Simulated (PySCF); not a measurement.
Values are calculated unless marked as measured or tabulated.
# GeH2O3F

The system: GeH2O3F, a small molecule (built as: Ge site whose three back bonds go to OH, F, H; end group OO); neutral, doublet. The structure, one conformer, was relaxed in the gas phase by PBE0-D3(BJ)/def2-SVP. No frequency run checks that it is a minimum.

SMILES: [O][O][GeH]([OH])[F]

Coordinates in Å:
```
Ge1     0.003    0.648    0.184
O2      0.863   -0.579    1.061
F3     -1.562    0.906    0.861
O4     -0.356   -0.126   -1.466
O5     -0.279   -1.426   -1.359
H6      0.717    1.980    0.032
H7      0.646   -1.438    0.664
```

EPR values by unrestricted B3LYP, IGLO-III on F O, def2-TZVP-core on Ge, pcH-1 on H (-core: s and p functions uncontracted, three tight s functions added).

Question: Predict g and the largest hyperfine couplings. Where does the spin sit?

Answer: g = 2.0019, 2.0075, 2.0330. The spin sits on O5 (71 %, bonded to 1 O), O4 (31 %, bonded to 1 Ge + 1 O) by Mulliken populations.
```
atom  isotope  isotropic (MHz)  dipolar, principal values (MHz)
  O5      17O            -51.1             -229.2, 113.1, 116.1
  O4      17O            -29.7               -115.1, 54.8, 60.4
  F3      19F             12.9                 -8.5, -7.6, 16.1
  H7       1H              0.2                 -5.5, -4.9, 10.4
 Ge1     73Ge              6.2                  -0.7, -0.2, 1.0
  H6       1H             -3.0                  -2.2, -1.9, 4.1
```

Question: How do the isotropic couplings move with BHandHLYP?

Answer: O5 -51.1 to -85.0 MHz, O4 -29.7 to -46.9 MHz, F3 12.9 to 6.8 MHz, H7 0.2 to 0.7 MHz.

Hyperfine couplings lack scalar relativity, which matters from Cu on.

The 2 runs behind this took 3.3 min in all, one thread each of Arm Neoverse V1 on a shared host, launched as `OMP_NUM_THREADS=1 python cluster_run.py task.json out`.
